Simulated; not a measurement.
Reaction (ligand exchange at the Si–C bond): `C[SiH2]C(C)O` + `B[SeH]` → `B[Se][SiH2]C` + ethanol

Program: an electronic-structure code. Geometries: PBE0-D4/def2-TZVP. ΔE: electronic, gas phase. CCSD(T)/CBS is the MP2 limit (def2-TZVPP, def2-QZVPP) plus CCSD(T) − MP2 in def2-TZVPP, frozen cores. For Se outer-core shells are correlated without core-valence functions, which leaves a few kJ/mol of doubt a bond. Scalar relativity is left out up to krypton. Each species was taken in one conformer, which may not be the lowest.

```csv
species,HF/def2-QZVPP energy (Eh)
`C[SiH2]C(C)O`,-483.32680
`B[SeH]`,-2426.33797
`B[Se][SiH2]C`,-2755.54259
`CCO`,-154.15646
```

Task: Work out ΔE.

Result: ΔE = (-2755.54259) + (-154.15646) − (-483.32680) − (-2426.33797) = -0.03428 Eh = -21.5 kcal/mol. CCSD(T)/CBS gives -19.9 kcal/mol.

Largest T1 diagnostic among the species: 0.013.

From PBE to PBE0 (25 % exact exchange), in def2-TZVPP and without D4, ΔE moves by −1.0 kcal/mol. In def2-TZVPP, CCSD(T) changes the Hartree–Fock value by +2.5 kcal/mol (the triples alone add +0.2 kcal/mol) and MP2 changes it by +1.0 kcal/mol.

Wall times of runs on species here (5 to 15 atoms): PBE0-D4/def2-TZVPP single point (4 runs), 1.2 to 4.3 s each on 2 to 4 threads; CCSD(T)/def2-QZVPP single point, 3.2 min on 2 threads. They ran on Arm Neoverse V1 or Arm Neoverse V2 (where recorded). Some hosts were shared, and the program was a development build.
